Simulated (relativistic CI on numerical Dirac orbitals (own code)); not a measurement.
## Energy levels of U⁸⁵⁺

These numbers are calculated, not measured: Dirac-Coulomb-Breit CI, KLI orbitals optimised for each configuration, a model potential for QED, unscaled Slater integrals (own radial code, finite nucleus).

Configuration list (outside the closed core 1s2): 2s2 2p3, 2s 2p4, 2p5, 2s2 2p2 3s, 2s2 2p2 3p, 2p4 3s, 2s2 2p2 3d, 2p4 3p, 2p4 3d, 2s 2p3 3s, 2s 2p3 3p, 2s 2p3 3d, 2s2 2p2 4s, 2s2 2p2 4p, 2s2 2p2 4d, 2s2 2p2 4f. Levels of other configurations are missing.

The lowest level is 2s2 2p3 2P°_3/2, with 49 % of that term; Hund's rules for 2s2 2p3 give 4S° with J = 3/2, of which the calculation keeps J, while another term leads.

| No. | Configuration | Term | J | E (Ry) | % | Next component (%) | jj configuration (%) |
| --- | --- | --- | --- | --- | --- | --- | --- |
| 1 | 2s2 2p3 | 2P° | 3/2 | 0.00 | 49 | 28 2D° | 2p3/2 (100) |
| 2 | 2s2 2p3 | 4S° | 3/2 | 290.02 | 56 | 44 2D° | 2p1/2 2p3/2^2 (100) |
| 3 | 2s2 2p3 | 2D° | 5/2 | 291.57 | 100 |  | 2p1/2 2p3/2^2 (100) |
| 4 | 2s2 2p3 | 2P° | 1/2 | 297.32 | 100 |  | 2p1/2 2p3/2^2 (100) |
| 5 | 2s 2p4 | 4P | 5/2 | 326.87 | 68 | 32 2D | 2s 2p3/2^2 (100) |
| 6 | 2s 2p4 | 2S | 1/2 | 337.71 | 66 | 24 4P | 2s 2p3/2^2 (100) |
| 7 | 2s 2p4 | 2P | 3/2 | 337.81 | 54 | 34 2D | 2s 2p3/2^2 (100) |
| 8 | 2s2 2p3 | 2P° | 3/2 | 588.50 | 50 | 28 2D° | 2p3/2^3 (99) |
| 9 | 2s 2p4 | 4P | 3/2 | 620.07 | 87 | 9 2D | 2s 2p1/2 2p3/2^3 (100) |
| 10 | 2s 2p4 | 2D | 5/2 | 623.29 | 68 | 32 4P | 2s 2p1/2 2p3/2^3 (100) |
| 11 | 2s 2p4 | 2P | 1/2 | 630.69 | 66 | 34 4P | 2s 2p1/2 2p3/2^3 (100) |
| 12 | 2s 2p4 | 2D | 3/2 | 630.97 | 57 | 42 2P | 2s 2p1/2 2p3/2^3 (100) |
| 13 | 2p5 | 2P° | 3/2 | 671.68 | 99 |  | 2p3/2^3 (99) |
| 14 | 2s 2p4 | 4P | 1/2 | 923.30 | 42 | 34 2S | 2s 2p3/2^4 (100) |
| 15 | 2p5 | 2P° | 1/2 | 965.05 | 100 |  | 2p1/2 2p3/2^4 (100) |
| 16 | 2s2 2p2 3s | 4P | 1/2 | 991.37 | 45 | 33 2S | 2p1/2^2 3s (100) |
| 17 | 2s2 2p2 3p | 2P° | 1/2 | 1002.53 | 47 | 38 4D° | 2p1/2^2 3p1/2 (100) |
| 18 | 2s2 2p2 3p | 2P° | 3/2 | 1089.34 | 36 | 19 4D° | 2p1/2^2 3p3/2 (100) |
| 19 | 2s2 2p2 3d | 2D | 3/2 | 1097.70 | 44 | 32 4F | 2p1/2^2 3d3/2 (100) |
| 20 | 2s2 2p2 3d | 2D | 5/2 | 1118.78 | 37 | 18 4D | 2p1/2^2 3d5/2 (100) |
| 21 | 2s2 2p2 3s | 4P | 3/2 | 1283.57 | 88 | 10 2P | 2p1/2 2p3/2 3s (100) |
| 22 | 2s2 2p2 3s | 2P | 1/2 | 1284.58 | 67 | 33 4P | 2p1/2 2p3/2 3s (100) |
| 23 | 2s2 2p2 3s | 2D | 5/2 | 1284.90 | 66 | 34 4P | 2p1/2 2p3/2 3s (100) |
| 24 | 2s2 2p2 3s | 2D | 3/2 | 1285.66 | 64 | 35 2P | 2p1/2 2p3/2 3s (100) |
| 25 | 2s2 2p2 3p | 4P° | 1/2 | 1294.47 | 49 | 28 4D° | 2p1/2 2p3/2 3p1/2 (100) |
| 26 | 2s2 2p2 3p | 4D° | 3/2 | 1294.88 | 54 | 23 2D° | 2p1/2 2p3/2 3p1/2 (100) |
| 27 | 2s2 2p2 3p | 2F° | 5/2 | 1295.70 | 51 | 30 2D° | 2p1/2 2p3/2 3p1/2 (100) |
| 28 | 2s2 2p2 3p | 2P° | 3/2 | 1300.79 | 43 | 25 2D° | 2p1/2 2p3/2 3p1/2 (99) |
| 29 | 2s 2p3 3s | 4P° | 5/2 | 1316.51 | 49 | 24 6S° | 2s 2p3/2 3s (100) |
| 30 | 2s 2p3 3s | 2P° | 3/2 | 1319.59 | 36 | 24 4S° | 2s 2p3/2 3s (99) |
| 31 | 2s 2p3 3s | 2P° | 1/2 | 1326.30 | 44 | 29 4D° | 2s 2p3/2 3s (100) |
| 32 | 2s 2p3 3s | 2P° | 3/2 | 1327.42 | 40 | 22 4S° | 2s 2p3/2 3s (100) |
| 33 | 2s 2p3 3p | 2D | 5/2 | 1328.53 | 27 | 22 4P | 2s 2p3/2 3p1/2 (100) |
| 34 | 2s 2p3 3p | 4P | 3/2 | 1328.64 | 30 | 19 6P | 2s 2p3/2 3p1/2 (100) |
| 35 | 2s 2p3 3p | 2P | 1/2 | 1337.41 | 37 | 29 4P | 2s 2p3/2 3p1/2 (100) |
| 36 | 2s 2p3 3p | 2D | 3/2 | 1337.49 | 36 | 20 4F | 2s 2p3/2 3p1/2 (100) |
| 37 | 2s2 2p2 3p | 4D° | 5/2 | 1380.45 | 51 | 35 4P° | 2p1/2 2p3/2 3p3/2 (100) |
| 38 | 2s2 2p2 3p | 2P° | 1/2 | 1380.81 | 37 | 30 4P° | 2p1/2 2p3/2 3p3/2 (100) |
| 39 | 2s2 2p2 3p | 2D° | 3/2 | 1381.18 | 53 | 28 2P° | 2p1/2 2p3/2 3p3/2 (100) |
| 40 | 2s2 2p2 3p | 2F° | 7/2 | 1381.49 | 66 | 34 4D° | 2p1/2 2p3/2 3p3/2 (100) |
| 41 | 2s2 2p2 3p | 4S° | 3/2 | 1383.86 | 35 | 28 2D° | 2p1/2 2p3/2 3p3/2 (100) |
| 42 | 2s2 2p2 3p | 2D° | 5/2 | 1384.48 | 68 | 15 2F° | 2p1/2 2p3/2 3p3/2 (100) |
| 43 | 2s2 2p2 3p | 2P° | 1/2 | 1386.97 | 88 | 8 4D° | 2p1/2 2p3/2 3p3/2 (100) |
| 44 | 2s2 2p2 3d | 4F | 5/2 | 1390.27 | 51 | 39 2F | 2p1/2 2p3/2 3d3/2 (100) |
| 45 | 2s2 2p2 3d | 4F | 3/2 | 1390.31 | 43 | 26 2P | 2p1/2 2p3/2 3d3/2 (100) |

Energies count from the lowest computed level; ° marks odd parity. Filled j subshells are mostly left out of the jj labels.

The mean weight of the leading LS term, summed over parents, in these 45 levels is 57 %, and that of the leading jj configuration (from the same eigenvectors) 100 %, so the LS labels are nominal.

At this charge energies of transitions that change n are usually good to better than 1 %, and those within a shell (Δn = 0) to a few per cent.

LS names give the leading component of a level, which can be under half, so a name can repeat, a term be missing and a line seem to break the LS rules.

Run time: the calculation behind this needed 1.1 s (wall time) on one thread (processor not recorded).
